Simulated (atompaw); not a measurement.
# Building the PAW (atompaw) potential for strontium (PBE, scalar-relativistic).

```json
{"Element": "Sr (Z = 38)", "Generator": "atompaw 4.2.0.5", "Type": "PAW", "Functional": "PBE", "Relativity": "scalar-relativistic", "Frozen core": "[Ar] 3d10", "Valence charge": "10", "Reference configuration": "4s2 4p6 4d0 5s1 5p0 (charge +1)", "Partial waves": "4s (bound): rc 2.00 bohr; 5s (bound): rc 2.60 bohr; 4p (bound): rc 2.15 bohr; 5p (bound, empty): rc 2.60 bohr; 4d (bound, empty): rc 0.70 bohr; 4d channel at -0.05 Ry: rc 2.60 bohr", "Local potential": "bessel scheme, radius 2.35 bohr", "Core correction": "smooth core density matched at 2.15 bohr", "Augmentation charge": "sinc compensation charge, radius 2.45 bohr; PAW radius 2.60 bohr; waves and projectors: custom rrkj vanderbiltortho"}
```

(1) Is a potential produced?

Answers

(1) No. atompaw 4.2.0.5 stopped with "atompaw: The overlap operator has at least one negative eigenvalue!": the overlap operator built from these waves and projectors is not positive definite.

The atompaw run behind this lasted 11 s of wall time on one thread (processor not recorded).
